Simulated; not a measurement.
As30+, 3 electrons, occupied as [He] 2s1. Method: non-relativistic Kohn-Sham, TPSS, spin-polarised, spherical densities, point nucleus; open shells are filled with parallel spins first; meta-GGA in the generalised Kohn-Sham scheme; computed with a radial shooting solver on a logarithmic mesh with Libxc functionals.

Normalised radial functions P(r) = r R(r), r in bohr:

r	1s up	1s down
0.001845	0.6515	0.6513
0.002461	0.8515	0.8511
0.003283	1.1054	1.1049
0.004378	1.4220	1.4213
0.005839	1.8074	1.8066
0.007726	2.2472	2.2462
0.01031	2.7532	2.7521
0.01374	3.2791	3.2779
0.01833	3.7614	3.7601
0.02445	4.1041	4.1030
0.03261	4.1898	4.1893
0.04349	3.9151	3.9153
0.05801	3.2520	3.2529
0.07737	2.3098	2.3107
0.1032	1.3328	1.3334
0.1376	0.5837	0.5836
0.1821	0.1851	0.1836
0.2429	0.0350	0.0345
0.324	0.0034	0.0034
0.4321	0.0001	0.0001
0.5763	0.0000	0.0000

1s up: eigenvalue -13896.7 eV, 0 radial nodes, <r> = 0.0460 bohr, 90 % of the charge inside 0.0818 bohr. 1s down: eigenvalue -13888.1 eV, 0 radial nodes, <r> = 0.0460 bohr, 90 % of the charge inside 0.0818 bohr.

The calculation behind this took 0.13 s (wall time) on one thread (processor not recorded).
